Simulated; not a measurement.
The numbers below are computed, except where a source is named.
Q: The mean radii <r> (bohr) of the occupied orbitals of an atom or ion are listed with their occupations. Code: a radial shooting solver on a logarithmic mesh with Libxc functionals. Model: scalar-relativistic Kohn-Sham, SCAN, spin-unpolarised, spherical densities, finite nucleus; meta-GGA in the generalised Kohn-Sham scheme; Fermi nuclear charge, rms radius of each element as measured or else 0.836 A^(1/3) + 0.57 fm.

| orbital | occ. | <r> |
|---|---|---|
| 1s | 2 | 0.01504 |
| 2s | 2 | 0.06321 |
| 2p | 6 | 0.05797 |
| 3s | 2 | 0.1628 |
| 3p | 6 | 0.1656 |
| 3d | 10 | 0.1503 |
| 4s | 2 | 0.3529 |
| 4p | 6 | 0.3751 |
| 4d | 10 | 0.3873 |
| 4f | 13 | 0.3815 |

Name the element and its charge.

A: Z = 86, radon, charge +27: Rn27+ in [Kr] 4d10 4f13. The 1s radius gives Z: for a bare nucleus <r> = (2 gamma + 1)/(2Z) with gamma = sqrt(1 - (Z/c)^2), 0.01487 bohr for Z = 86, and screening makes it slightly larger (0.01504 here). The occupations add up to 59, and the charge is Z minus that.

Timing: the calculation behind this needed 0.11 s (wall time) on one thread (processor not recorded).
